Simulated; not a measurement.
Consider the redistribution: `[CH3][Al]([CH3])[O]BCl` + `F[C](F)(F)[SnH3]` → `[CH3][Al]([CH3])[SnH3]` + `FC(F)(F)OBCl`.

Computed with an electronic-structure code on PBE0-D4/def2-TZVP structures; ΔE is electronic, products minus reactants. CCSD(T)/CBS is the MP2 limit (def2-TZVPP, def2-QZVPP) plus CCSD(T) − MP2 in def2-TZVPP, frozen cores. Functionals use def2-TZVPP. def2 core potentials past Kr. For Sn outer-core shells are correlated without core-valence functions, which leaves a few kJ/mol of doubt a bond. Each species was taken in one conformer, which may not be the lowest. Close contacts that the SMILES don't draw, and that count in the energies: Cl···Al 2.55 Å in `[CH3][Al]([CH3])[O]BCl`.

| level | ΔE (kJ/mol) |
| --- | --- |
| r2SCAN | 123.0 |
| PBE0 | 106.9 |
| MP2/def2-QZVPP | 131.4 |
| MP2/CBS(def2) | 133.1 |

Task: What does CCSD(T)/CBS give? (Estimate.)

Result: The calculation gave: +126.0 kJ/mol. The listed levels differ from it by -3.0, -19.1, 5.4, 7.1 kJ/mol.

Largest T1 diagnostic among the species: 0.013.

From PBE to PBE0 (25 % exact exchange), in def2-TZVPP and without D4, ΔE moves by −10.0 kJ/mol. In def2-TZVPP, CCSD(T) changes the Hartree–Fock value by +28.7 kJ/mol (the triples alone add +5.1 kJ/mol) and MP2 changes it by +35.7 kJ/mol. The D4 term adds +7.1 kJ/mol with B3LYP and +3.6 kJ/mol with PBE0; it sums over pairs of atoms, weighted by their polarisabilities, and B3LYP, whose exchange is more repulsive, gets the larger term.

B3LYP here is the variant with VWN-RPA as its local correlation; programs differ in this.

CCSD(T)/CBS has its own doubt, a few kJ/mol and more with outer-core shells, so smaller differences from it don't rank the levels.

Wall times of runs on species here (8 to 13 atoms): PBE0-D4/def2-TZVPP single point (4 runs), 2.1 to 3.9 s each on 2 to 4 threads, plus one NVIDIA H100 GPU for one of the runs; PBE0-D4/def2-TZVP vibrational analysis, 1.8 min on 4 threads. They ran on AMD EPYC 7R13 or Arm Neoverse V1. The hosts and some GPUs were shared, and the program was a development build.
